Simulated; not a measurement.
A nudged elastic band was laid between two geometries of H2 + H4O4Zr (11 atoms, charge 0, multiplicity 1).

These are results of RKS PBE-D4/def2-SVP, not measurements.

- movable images: 7
- climbing image: yes
- spring: 5.0 eV/Å²
- optimiser: quadratic models (default)
- start path: through a guess of the saddle point
- force threshold: 0.05 eV/Å
- iteration limit: 60
- end points: relaxed

Initial state:

```xyz
11
Properties=species:S:1:pos:R:3
Zr -0.324 -0.400 -0.038
O -0.173 0.050 1.850
H -0.207 0.121 2.812
O 1.449 -0.590 -0.796
H 2.355 -0.627 -1.122
O -1.281 1.013 -0.955
H -1.723 1.738 -1.411
O -1.290 -2.068 -0.229
H -1.737 -2.896 -0.441
H 1.675 2.666 2.138
H 1.230 2.043 2.045
```

Final state:

```xyz
11
Properties=species:S:1:pos:R:3
Zr -0.007 0.332 -0.021
O 0.867 -0.238 2.143
H 0.072 -0.800 2.317
O 1.720 -0.045 -0.813
H 2.472 -0.555 -1.142
O -1.158 0.988 -1.424
H -1.644 1.429 -2.132
O -1.142 -1.091 0.825
H -1.951 -1.514 0.493
H 0.051 1.936 1.000
H 0.694 0.609 2.605
```

Question: Which bonds break or form, and what moves?

Answer: Bonds broken: H10–H11. Bonds formed: Zr1–H10, O2–H11. H2 + H4O4Zr becomes H6O4Zr.

Question: Give the energies along the band, and the barrier.

Answer: The forces met the threshold. The highest image is number 6 of 0 to 8, 1.07 eV above the first end and 0.24 eV above the last; the last end lies 0.83 eV above the first. A vibrational analysis at the climbing image gives one clearly imaginary mode, 780i cm⁻¹: a first-order saddle point. The orbitals stay closed-shell, which can raise the energy where a bond breaks towards radicals; this wasn't checked here.

| image | path coordinate (Å) | energy (eV) | H10–H11 (Å) | Zr1–H10 (Å) | O2–H11 (Å) |
| --- | --- | --- | --- | --- | --- |
| 0 | 0.00 | 0.00 | 0.77 | 4.26 | 2.45 |
| 1 | 0.87 | 0.00 | 0.77 | 4.28 | 2.44 |
| 2 | 1.73 | 0.01 | 0.77 | 4.21 | 2.44 |
| 3 | 2.60 | 0.04 | 0.77 | 3.84 | 2.37 |
| 4 | 3.46 | 0.18 | 0.77 | 3.19 | 2.22 |
| 5 | 4.33 | 0.49 | 0.78 | 2.53 | 1.93 |
| 6 | 5.19 | 1.07 | 1.05 | 2.08 | 1.24 |
| 7 | 6.08 | 0.87 | 1.64 | 1.94 | 1.00 |
| 8 | 6.96 | 0.83 | 2.18 | 1.90 | 0.98 |

Question: What is the geometry of the highest image?

Answer: 
```xyz
11
Properties=species:S:1:pos:R:3
Zr 0.037 0.107 0.040
O 0.824 0.016 2.103
H 0.265 -0.469 2.740
O 1.717 -0.250 -0.877
H 2.414 -0.925 -0.878
O -1.005 1.106 -1.260
H -1.551 1.859 -1.524
O -1.078 -1.461 0.400
H -1.866 -1.877 0.016
H -0.106 1.820 1.217
H 0.324 1.124 1.875
```

Question: What are the harmonic wavenumbers there?

Answer: 780i, 67, 130, 138, 165, 173, 204, 231, 270, 314, 339, 364, 398, 496, 534, 556, 680, 688, 710, 944, 1381, 1662, 1739, 3710, 3812, 3815, 3846 cm⁻¹.

The band took 30 iterations and about 9 core-minutes.

Time of the run: 2.7 min on 4 threads of INTEL(R) XEON(R) PLATINUM 8581C CPU @ 2.30GHz (Emerald Rapids), with other jobs on the host, peak memory 0.2 GiB.
